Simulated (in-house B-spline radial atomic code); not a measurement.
Radial electron density of the berkelium ion Bk²⁺, [Rn] 5f9. Computed with an all-electron radial atomic-structure program (B-spline basis): scalar-relativistic (X2C) wB97X, spin-polarised, spherical fractional occupations, exact exchange averaged over the configuration, Fermi nucleus of rms radius 5.81532 fm.

One-electron X2C: radii and densities carry no picture-change correction, so inner-shell <1/r> comes out high (for 1s by about 2 % at Z = 33, 5 % at 54, 10 % at 75, 30 % at 118) and <r> low.

Columns: r (bohr), 4πr²n(r) (electrons per bohr), bar.

```
0.000206     8.89 ##
0.000256    11.54 ###
0.000319    14.91 ###
0.000397    19.08 ####
0.000494    24.26 #####
0.000614    30.61 #######
0.000764     38.4 #########
0.000951    47.81 ###########
 0.00118    58.79 #############
 0.00147    71.75 ################
 0.00183    86.32 ####################
 0.00228    102.1 #######################
 0.00283      118 ###########################
 0.00352    133.2 ##############################
 0.00438    145.7 #################################
 0.00545    153.4 ###################################
 0.00678    154.7 ###################################
 0.00844    149.1 ##################################
  0.0105    138.4 ###############################
  0.0131    127.4 #############################
  0.0162    123.9 ############################
  0.0202    133.9 ##############################
  0.0251    157.2 ####################################
  0.0313    183.4 ##########################################
  0.0389    194.1 ############################################
  0.0484    180.4 #########################################
  0.0602    157.2 ####################################
  0.0749    154.3 ###################################
  0.0931    176.9 ########################################
   0.116    186.8 ##########################################
   0.144    155.7 ###################################
   0.179    120.7 ###########################
   0.223    126.6 #############################
   0.278    138.2 ###############################
   0.345    107.4 ########################
   0.429    63.52 ##############
   0.534    47.72 ###########
   0.665    45.05 ##########
   0.827    34.74 ########
    1.03    22.97 #####
    1.28    15.75 ####
    1.59    10.28 ##
    1.98     5.33 #
    2.46    2.051 
    3.06    0.534 
    3.81  0.09285 
    4.74  0.01142 
     5.9 0.0009155
```

On this grid the curve has 4 maxima, near 0.00678, 0.0389, 0.116, 0.278 bohr.

The 5f down radial function P(r) = rR(r), positive near the nucleus:

```
r (bohr)         P
  0.0162  0.001026
  0.0251   0.00452
  0.0389   0.01823
  0.0602   0.06375
  0.0931    0.1812
   0.144    0.3798
   0.223    0.4925
   0.345    0.1874
   0.534   -0.5088
   0.827    -0.951
    1.28   -0.8033
    1.98   -0.4441
    3.06   -0.1714
    4.74  -0.03828
```

The run behind this took 11 s on one thread (processor not recorded).
